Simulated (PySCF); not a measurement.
PySCF input for B(F)(Cl)2(NH3) (BCl2FH3N), SMILES FB(Cl)Cl.N (of its parts, which are bonded in the computed structure), neutral, multiplicity 1, PBE-D3(BJ)/def2-SVP. Geometry optimised at PBE-D3(BJ)/def2-SVP. The structure was generated by enumeration; whether it is a known compound was not checked.

```python
import numpy as np
from pyscf import gto, scf, dft, df
from pyscf.hessian import thermo

mol = gto.M(
    atom='''
    B     0.22034110   -0.23229383   -0.00000000
    F     1.42329107   -0.88860160   -0.00000001
    Cl   -0.11509656    0.71011238    1.55263805
    Cl   -0.11509656    0.71011239   -1.55263804
    N    -0.92476452   -1.42298267   -0.00000000
    H    -1.86483251   -1.00140719    0.00000001
    H    -0.82992892   -2.01132581    0.84274255
    H    -0.82992892   -2.01132581   -0.84274255
    ''',
    basis='def2-SVP',
    charge=0,
    spin=0,
    max_memory=1600,
    verbose=3,
)
mf = dft.RKS(mol, xc='pbe').density_fit(auxbasis='def2-universal-jkfit')
mf.disp = 'd3bj'
mf.grids.level = 3
mf.conv_tol = 1e-11
mf.max_cycle = 100
mf.kernel()

# [left out here: the lines that compute and print the analytic Hessian (its translational invariance restored by hand, since the grid's response is missing), thermochemistry and intensities]
```

Log of the run:

```
converged SCF energy = -1100.8293403156

WARN: DFTD3 does not support analytical Hessian, using finite difference


WARN: Mole.unit (angstrom) is changed to Bohr

Mode                                 0                   1                   2
Irrep
Freq [cm^-1]                      130.5645            206.3940            226.4345
Reduced mass [au]                   1.0196             10.0800              3.5676
Force const [Dyne/A]                0.0102              0.2530              0.1078
Char temp [K]                     187.8533            296.9550            325.7888
Normal mode                   x     y     z       x     y     z       x     y     z
       0   B                -0.00  0.00  0.00    0.00  0.04 -0.00   -0.00  0.00  0.04
       1   F                -0.00 -0.00  0.01    0.02  0.09 -0.00   -0.00  0.00  0.09
       2  Cl                -0.01  0.01 -0.00    0.01 -0.05  0.08    0.05  0.03  0.01
       3  Cl                 0.01 -0.01 -0.00    0.01 -0.05 -0.08   -0.05 -0.03  0.01
       4   N                 0.00  0.00  0.00   -0.04  0.09  0.00   -0.00  0.00 -0.15
       5   H                -0.00 -0.00  0.58   -0.01  0.17  0.00   -0.00  0.00 -0.25
       6   H                 0.35 -0.35 -0.28   -0.09  0.09  0.00   -0.12 -0.14 -0.24
       7   H                -0.35  0.35 -0.28   -0.09  0.09 -0.00    0.12  0.14 -0.24
Mode                                 3                   4                   5
Irrep
Freq [cm^-1]                      295.9103            337.7305            367.0794
Reduced mass [au]                   3.9876             10.7523              8.2055
Force const [Dyne/A]                0.2057              0.7226              0.6514
Char temp [K]                     425.7490            485.9189            528.1455
Normal mode                   x     y     z       x     y     z       x     y     z
       0   B                 0.09 -0.05 -0.00   -0.00  0.00 -0.04    0.07  0.02  0.00
       1   F                 0.11 -0.00  0.00   -0.00 -0.00  0.15    0.00 -0.13 -0.00
       2  Cl                -0.03 -0.02 -0.06    0.03 -0.06 -0.05   -0.04  0.01  0.04
       3  Cl                -0.03 -0.02  0.06   -0.03  0.06 -0.05   -0.04  0.01 -0.04
       4   N                -0.04  0.09 -0.00    0.00 -0.00  0.04    0.11  0.09 -0.00
       5   H                 0.07  0.34  0.00    0.00 -0.00  0.11    0.10  0.07 -0.00
       6   H                -0.20  0.07  0.01    0.09  0.08  0.08    0.14  0.09  0.00
       7   H                -0.20  0.07 -0.01   -0.09 -0.08  0.08    0.14  0.09 -0.00
Mode                                 6                   7                   8
Irrep
Freq [cm^-1]                      503.8599            671.7945            716.7351
Reduced mass [au]                   6.4510              2.3874              4.3957
Force const [Dyne/A]                0.9649              0.6348              1.3305
Char temp [K]                     724.9423            966.5627           1031.2223
Normal mode                   x     y     z       x     y     z       x     y     z
       0   B                -0.06  0.06  0.00    0.00 -0.00  0.19    0.13  0.22 -0.00
       1   F                -0.09  0.03  0.00    0.00  0.00 -0.02    0.02 -0.03 -0.00
       2  Cl                 0.01 -0.04 -0.05   -0.00 -0.02 -0.04   -0.01 -0.02 -0.01
       3  Cl                 0.01 -0.04  0.05    0.00  0.02 -0.04   -0.01 -0.02  0.01
       4   N                 0.08  0.11  0.00   -0.00  0.00  0.09   -0.09 -0.02 -0.00
       5   H                 0.02 -0.03 -0.00   -0.00  0.00 -0.14   -0.21 -0.31 -0.00
       6   H                 0.19  0.13 -0.00   -0.27 -0.31 -0.10    0.07 -0.03 -0.02
       7   H                 0.19  0.13  0.00    0.27  0.31 -0.10    0.07 -0.03  0.02
Mode                                 9                  10                  11
Irrep
Freq [cm^-1]                      829.1585            946.6032           1171.7170
Reduced mass [au]                   1.8336              2.3709              7.6901
Force const [Dyne/A]                0.7427              1.2517              6.2206
Char temp [K]                    1192.9745           1361.9512           1685.8399
Normal mode                   x     y     z       x     y     z       x     y     z
       0   B                -0.08 -0.10 -0.00   -0.00  0.00 -0.21    0.21 -0.14 -0.00
       1   F                 0.09 -0.01  0.00    0.00  0.00  0.02   -0.10  0.06  0.00
       2  Cl                -0.00  0.00  0.00   -0.00  0.00  0.02   -0.00  0.00  0.00
       3  Cl                -0.00  0.00 -0.00    0.00 -0.00  0.02   -0.00  0.00 -0.00
       4   N                -0.07  0.08  0.00   -0.00 -0.00  0.09   -0.02  0.03  0.00
       5   H                -0.31 -0.45 -0.00    0.00  0.00 -0.16   -0.10 -0.15 -0.00
       6   H                 0.31  0.10 -0.02   -0.25 -0.31 -0.11    0.09  0.00 -0.03
       7   H                 0.31  0.10  0.02    0.25  0.31 -0.11    0.09  0.00  0.03
Mode                                12                  13                  14
Irrep
Freq [cm^-1]                     1263.2030           1537.8284           1550.3312
Reduced mass [au]                   1.2130              1.0525              1.0504
Force const [Dyne/A]                1.1404              1.4665              1.4875
Char temp [K]                    1817.4679           2212.5927           2230.5815
Normal mode                   x     y     z       x     y     z       x     y     z
       0   B                -0.01 -0.00 -0.00    0.01 -0.01 -0.00   -0.00  0.00 -0.01
       1   F                 0.00 -0.00  0.00   -0.00  0.00  0.00    0.00 -0.00  0.00
       2  Cl                 0.00 -0.00  0.00   -0.00  0.00 -0.00    0.00 -0.00 -0.00
       3  Cl                 0.00 -0.00 -0.00   -0.00  0.00  0.00   -0.00  0.00 -0.00
       4   N                 0.08  0.08  0.00    0.04 -0.04 -0.00   -0.00  0.00 -0.06
       5   H                -0.19 -0.47  0.00   -0.10 -0.33  0.00    0.00  0.00  0.72
       6   H                -0.41 -0.29 -0.18   -0.27  0.45  0.37   -0.46  0.08  0.06
       7   H                -0.41 -0.29  0.18   -0.27  0.45 -0.37    0.46 -0.08  0.06
Mode                                15                  16                  17
Irrep
Freq [cm^-1]                     3350.5663           3472.8108           3491.7617
Reduced mass [au]                   1.0280              1.0932              1.0921
Force const [Dyne/A]                6.7993              7.7682              7.8454
Char temp [K]                    4820.7190           4996.6015           5023.8676
Normal mode                   x     y     z       x     y     z       x     y     z
       0   B                -0.00 -0.00  0.00    0.00 -0.00  0.00    0.00 -0.00 -0.00
       1   F                 0.00  0.00 -0.00   -0.00 -0.00 -0.00   -0.00  0.00 -0.00
       2  Cl                -0.00  0.00  0.00    0.00  0.00 -0.00   -0.00 -0.00 -0.00
       3  Cl                -0.00  0.00 -0.00   -0.00 -0.00 -0.00   -0.00 -0.00  0.00
       4   N                -0.02 -0.03  0.00    0.00 -0.00  0.08    0.06 -0.05 -0.00
       5   H                 0.43 -0.21  0.00   -0.00  0.00  0.01   -0.76  0.34  0.00
       6   H                -0.07  0.34 -0.50   -0.07  0.39 -0.55   -0.02  0.18 -0.27
       7   H                -0.07  0.34  0.50    0.07 -0.39 -0.55   -0.02  0.18  0.27
temperature 298.1500 [K]
pressure 101325.00 [Pa]
Rotational constants [GHz] 3.48069 2.22107 1.92632
Symmetry number 1
Zero-point energy (ZPE) 0.04800 [Eh]   126029.475 [J/mol]
                           tot       elec      trans        rot        vib
Entropy [J/mol/K]       334.824      0.000    168.217    114.934     51.673
Cv [J/mol/K]             87.125      0.000     12.472     12.472     62.182
Cp [J/mol/K]             95.439      0.000     20.786     12.472     62.182
Internal energy [J/mol]                      3718.434   3718.434 135217.715
Internal energy [Eh]   -1100.77501  -1100.82934
Enthalpy [J/mol]                             6197.391   3718.434 135217.715
Enthalpy [Eh]          -1100.77406
Gibbs free energy [J/mol]                  -43956.433 -30549.199 119811.394
Gibbs free energy [Eh] -1100.81208
mode   freq/cm-1   IR/(km/mol)
   1      130.56         0.063
   2      206.39         4.668
   3      226.43         9.548
   4      295.91         7.298
   5      337.73         0.204
   6      367.08         9.475
   7      503.86         6.154
   8      671.79        79.334
   9      716.74       100.556
  10      829.16        63.110
  11      946.60       303.753
  12     1171.72       256.489
  13     1263.20       176.526
  14     1537.83        28.724
  15     1550.33        17.776
  16     3350.57         9.931
  17     3472.81        39.068
  18     3491.76        59.113
max |gradient| / (hartree/bohr): 0.0002932228949830778
APT charges: [ 1.5128 -0.6358 -0.5293 -0.5293 -0.4295  0.2207  0.1951  0.1951]
```

The run converged.

Cost: around 50 core-seconds (rough).
